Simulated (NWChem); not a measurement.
System: CH6AlClO; SMILES of its parts CO.[Cl][AlH2]

Parts of the log:

```
             Northwest Computational Chemistry Package (NWChem) 7.3.0
             --------------------------------------------------------

 C1  symmetry detected

                             Geometry "geometry" -> ""
                             -------------------------

 Output coordinates in angstroms (scale by  1.889725989 to convert to a.u.)

  No.       Tag          Charge          X              Y              Z
 ---- ---------------- ---------- -------------- -------------- --------------
    1 Al                  13.0000     1.09885770    -0.27629178     0.13701496
    2 H                    1.0000     1.50021766     0.03902691     1.65756848
    3 H                    1.0000     2.19600025    -0.28819805    -1.03042841
    4 Cl                  17.0000    -0.60209336    -1.59352559    -0.06622786
    5 C                    6.0000    -1.00688731     1.90585092     0.24644563
    6 O                    8.0000     0.18234729     1.41691072    -0.41138215
    7 H                    1.0000    -0.75896577     2.37906856     1.21845998
    8 H                    1.0000    -1.63949257     1.01493537     0.41345034
    9 H                    1.0000    -1.53417532     2.61932077    -0.41576222
   10 H                    1.0000     0.76939827     2.14718335    -0.68622572

 Effective nuclear repulsion energy (a.u.)     211.7516518995

  xc_inp: hfexch multiplicative factor not found.

                                 NWChem DFT Module
                                 -----------------

 Summary of "ao basis" -> "ao basis" (spherical)
 ------------------------------------------------------------------------------
       Tag                 Description            Shells   Functions and Types
 ---------------- ------------------------------  ------  ---------------------
 Al                        6-311++g**               14       30   7s6p1d
 H                         6-311++g**                5        7   4s1p
 Cl                        6-311++g**               14       30   7s6p1d
 C                         6-311++g**               10       22   5s4p1d
 O                         6-311++g**               10       22   5s4p1d

            General Information
            -------------------
          SCF calculation type: DFT
          Wavefunction type:  closed shell.
          No. of atoms     :    10
          No. of electrons :    50
           Alpha electrons :    25
            Beta electrons :    25
          Charge           :     0
          Spin multiplicity:     1
          Use of symmetry is: off; symmetry adaption is: off
          Maximum number of iterations: 150
          AO basis - number of functions:   146
                     number of shells:    78
          Convergence on energy requested:  1.00D-06
          Convergence on density requested:  1.00D-05
          Convergence on gradient requested:  5.00D-04

              XC Information
              --------------
                     Hartree-Fock (Exact) Exchange  1.000

      Superposition of Atomic Density Guess
      -------------------------------------

 Sum of atomic energies:        -816.79836106

      Non-variational initial energy
      ------------------------------

 Total energy =    -818.081471
 1-e energy   =   -1549.300026
 2-e energy   =     519.466903
 HOMO         =      -0.346058
 LUMO         =       0.010193

     ---------------------------------------------
      Total Density - Mulliken Population Analysis
     ---------------------------------------------

    Atom       Charge   Shell Charges
 -----------   ------   -------------------------------------------------------
    1 Al  13    12.41   0.79  1.18  0.99  1.00  0.75  0.35  2.11  3.82  0.43  0.55 -0.00  0.19  0.09  0.14
    2 H    1     1.20   0.23  0.61  0.38 -0.03  0.01
    3 H    1     1.22   0.23  0.61  0.38 -0.01  0.01
    4 Cl  17    17.40   0.78  1.19  0.91  1.08  0.99  1.05  7.42 -1.50  1.07  3.23  1.51 -0.15 -0.18  0.01
    5 C    6     6.21   1.10  0.89  0.51  0.77  1.41  0.54  0.86  0.05  0.00  0.07
    6 O    8     8.50   1.08  0.91  0.97  0.99  2.20  0.78  1.70 -0.16  0.01  0.01
    7 H    1     0.82   0.24  0.45  0.11 -0.00  0.02
    8 H    1     0.87   0.24  0.45  0.13  0.04  0.02
    9 H    1     0.82   0.24  0.45  0.11  0.00  0.02
   10 H    1     0.56   0.20  0.24  0.08 -0.02  0.05

   convergence    iter        energy       DeltaE   RMS-Dens  Diis-err
 ---------------- ----- ----------------- --------- --------- ---------
 d= 0,ls=0.0,diis     1   -817.7115275713 -1.03D+03  4.84D-03  3.38D-01
 d= 0,ls=0.0,diis     2   -817.7622020307 -5.07D-02  1.26D-03  4.40D-02
 d= 0,ls=0.0,diis     3   -817.7670500831 -4.85D-03  4.23D-04  4.62D-03
 d= 0,ls=0.0,diis     4   -817.7676631194 -6.13D-04  1.12D-04  3.24D-04
 d= 0,ls=0.0,diis     5   -817.7677021508 -3.90D-05  5.06D-05  1.59D-05
  Resetting Diis
 d= 0,ls=0.0,diis     6   -817.7677054266 -3.28D-06  2.01D-05  9.36D-07
 d= 0,ls=0.0,diis     7   -817.7677057079 -2.81D-07  3.67D-06  5.60D-08

         Total DFT energy =     -817.767705707937
      One electron energy =    -1552.541132355753
           Coulomb energy =      584.351862135581
    Exchange-Corr. energy =      -61.330087387238
 Nuclear repulsion energy =      211.751651899474

 Numeric. integr. density =        0.000000000000

                       DFT Final Molecular Orbital Analysis
                       ------------------------------------

 Vector   23  Occ=2.000000D+00  E=-4.463455D-01
              MO Center=  4.1D-02, -1.1D+00,  1.8D-01, r^2= 3.1D+00
   Bfn.  Coefficient  Atom+Function         Bfn.  Coefficient  Atom+Function
  ----- ------------  ---------------      ----- ------------  ---------------
    62      0.439020   4 Cl pz               65      0.291145   4 Cl pz
    53     -0.251056   4 Cl pz               59      0.178555   4 Cl pz
    60     -0.162531   4 Cl px               25      0.153724   1 Al pz
    18      0.145654   1 Al pz               32      0.144114   2 H  s
    33      0.109862   2 H  s                63     -0.105489   4 Cl px

 Vector   24  Occ=2.000000D+00  E=-4.310752D-01
              MO Center= -4.0D-01, -1.4D+00, -6.4D-02, r^2= 2.0D+00
   Bfn.  Coefficient  Atom+Function         Bfn.  Coefficient  Atom+Function
  ----- ------------  ---------------      ----- ------------  ---------------
    60      0.372051   4 Cl px               61     -0.367593   4 Cl py
    63      0.259310   4 Cl px               64     -0.258242   4 Cl py
    51     -0.214183   4 Cl px               52      0.210280   4 Cl py
    62      0.159644   4 Cl pz               57      0.152764   4 Cl px
    58     -0.150102   4 Cl py              129     -0.132981   8 H  s

 Vector   25  Occ=2.000000D+00  E=-3.959055D-01
              MO Center=  1.0D+00, -5.5D-01,  2.3D-01, r^2= 3.9D+00
   Bfn.  Coefficient  Atom+Function         Bfn.  Coefficient  Atom+Function
  ----- ------------  ---------------      ----- ------------  ---------------
    62      0.317126   4 Cl pz               65      0.241461   4 Cl pz
    33     -0.222378   2 H  s                32     -0.219445   2 H  s
    40      0.208511   3 H  s                39      0.205552   3 H  s
    53     -0.181072   4 Cl pz               18     -0.140089   1 Al pz
    15     -0.136291   1 Al pz               59      0.130344   4 Cl pz

 Vector   26  Occ=0.000000D+00  E= 2.242194D-02
              MO Center= -1.3D-01,  3.5D+00, -5.8D-01, r^2= 1.1D+01
   Bfn.  Coefficient  Atom+Function         Bfn.  Coefficient  Atom+Function
  ----- ------------  ---------------      ----- ------------  ---------------
    88      4.612575   5 C  s               136     -1.935373   9 H  s
   143     -1.491390  10 H  s               122     -1.379818   7 H  s
    22      0.647947   1 Al s                23     -0.614137   1 Al px
    19      0.606747   1 Al px              129     -0.535837   8 H  s
   110     -0.443293   6 O  s               128     -0.348716   8 H  s

 Vector   27  Occ=0.000000D+00  E= 4.467346D-02
              MO Center= -7.7D-01,  2.3D+00,  9.6D-02, r^2= 1.6D+01
   Bfn.  Coefficient  Atom+Function         Bfn.  Coefficient  Atom+Function
  ----- ------------  ---------------      ----- ------------  ---------------
    88      4.350890   5 C  s               129     -1.686301   8 H  s
   136     -1.633608   9 H  s               122     -1.403228   7 H  s
   143      1.393765  10 H  s                20     -1.269045   1 Al py
    24      1.196442   1 Al py               22     -0.829709   1 Al s
   110     -0.823645   6 O  s                66      0.470233   4 Cl s

 Vector   28  Occ=0.000000D+00  E= 5.491830D-02
              MO Center=  2.8D-02,  2.5D+00,  7.8D-01, r^2= 1.9D+01
   Bfn.  Coefficient  Atom+Function         Bfn.  Coefficient  Atom+Function
  ----- ------------  ---------------      ----- ------------  ---------------
   122      3.451630   7 H  s               136     -3.368021   9 H  s
    19     -2.005767   1 Al px               25      1.995875   1 Al pz
    22      1.889977   1 Al s                23      1.886629   1 Al px
    91     -1.486986   5 C  pz               21     -1.399168   1 Al pz
    88     -1.232354   5 C  s                34     -1.009455   2 H  s

     ---------------------------------------------
      Total Density - Mulliken Population Analysis
     ---------------------------------------------

    Atom       Charge   Shell Charges
 -----------   ------   -------------------------------------------------------
    1 Al  13    12.35   0.79  1.18  0.99  1.01  0.65  0.20  2.11  3.82  0.53  0.62 -0.20  0.26  0.18  0.21
    2 H    1     1.25   0.23  0.61  0.45 -0.05  0.01
    3 H    1     1.28   0.23  0.61  0.45 -0.02  0.01
    4 Cl  17    17.29   0.78  1.19  0.91  1.08  0.95  1.10  7.41 -1.49  1.01  3.12  1.60 -0.15 -0.21  0.01
    5 C    6     6.23   1.10  0.89  0.56  0.71  1.49  0.53  0.75  0.12 -0.01  0.09
    6 O    8     8.39   1.08  0.91  0.94  0.96  2.14  0.87  1.69 -0.21 -0.01  0.01
    7 H    1     0.83   0.26  0.52  0.04 -0.02  0.02
    8 H    1     0.86   0.26  0.50  0.04  0.04  0.02
    9 H    1     0.85   0.26  0.52  0.05 -0.00  0.02
   10 H    1     0.67   0.25  0.34  0.04 -0.02  0.06

     -------------------------------------------
      Total Density - Lowdin Population Analysis
     -------------------------------------------

    Atom       Charge   Shell Charges
 -----------   ------   -------------------------------------------------------
    1 Al  13    12.48   0.90  1.08  0.95  1.00  0.37  0.20  2.28  3.51  0.67  0.75  0.20  0.09  0.12  0.35
    2 H    1     1.19   0.24  0.53  0.33  0.07  0.01
    3 H    1     1.19   0.24  0.53  0.33  0.08  0.01
    4 Cl  17    17.27   0.90  1.08  0.94  1.03  0.84  0.84  4.49  0.94  1.66  2.78  1.39  0.12  0.24  0.01
    5 C    6     5.89   1.05  0.93  0.55  0.47  1.39  0.28  0.88  0.05  0.13  0.17
    6 O    8     8.25   1.03  0.95  0.95  0.80  2.07  0.51  1.47  0.10  0.36  0.02
    7 H    1     0.95   0.27  0.44  0.15  0.03  0.06
    8 H    1     0.94   0.27  0.43  0.14  0.03  0.07
    9 H    1     0.96   0.27  0.45  0.15  0.03  0.06
   10 H    1     0.87   0.26  0.33  0.08  0.03  0.19

     Multipole analysis of the density
     ---------------------------------

     L   x y z        total         alpha         beta         nuclear
     -   - - -        -----         -----         ----         -------
     0   0 0 0      0.000000    -25.000000    -25.000000     50.000000

     1   1 0 0     -0.309250     -0.154625     -0.154625      0.000000
     1   0 1 0      2.440839      1.220420      1.220420     -0.000000
     1   0 0 1     -0.081270     -0.040635     -0.040635     -0.000000

     2   2 0 0    -31.286593    -89.728178    -89.728178    148.169763
     2   1 1 0     -2.008451      5.233543      5.233543    -12.475537
     2   1 0 1     -0.786162      0.897265      0.897265     -2.580692
     2   0 2 0    -24.557010   -191.298569   -191.298569    358.040127
     2   0 1 1     -1.386502     -1.719203     -1.719203      2.051905
     2   0 0 2    -32.865765    -30.977069    -30.977069     29.088373
```

Level: Hartree-Fock/6-311++G** (spherical d). All runs use the structure optimised with PBE-D3(BJ)/def2-SVP.

Q: Write an input that gives this output.

A: One answer among several that fit: the input that was run:
```
start job
memory heap 200 mb stack 900 mb global 1100 mb
geometry units angstroms noautoz
  Al     1.043866    -0.300742     0.056327
  H      1.384337    -0.058425     1.604862
  H      2.198260    -0.356187    -1.053217
  Cl    -0.730406    -1.488568    -0.276352
  C     -0.909621     2.020150     0.128665
  O      0.276536     1.467879    -0.482978
  H     -0.681904     2.446523     1.126945
  H     -1.610012     1.171531     0.234063
  H     -1.350531     2.787760    -0.536139
  H      0.926244     2.162636    -0.703564
end
basis spherical
  * library 6-311++g**
end
dft
  xc hfexch
  iterations 150
  mulliken
end
task dft energy
```
